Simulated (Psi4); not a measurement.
Vertical ionisation from total energies

System: O2Ti (SMILES [O]=[Ti]=[O]), singlet, at a GFN2-xTB geometry (such geometries of metal compounds can be far from the true shape). Level: BLYP/cc-pVTZ (Psi4 1.11). Sums are taken with unrounded values, so a last digit can differ.

Total energies at one geometry, open shells unrestricted:

```tsv
state	E (Eh)
charge +0, multiplicity 1	-1000.07774
charge +1, multiplicity 2	-999.72664
charge +0, multiplicity 3	-999.99302
```

Question: Work out the vertical ionisation energy, the singlet-triplet gap.

Answer: IP = E(+1) - E(0) = 0.35111 Eh × 27.2114 eV/Eh = 9.55 eV. The triplet lies 0.08472 Eh = 2.31 eV above the singlet. All are values of this method in this basis, for the states on which the SCF converged; none is measured.
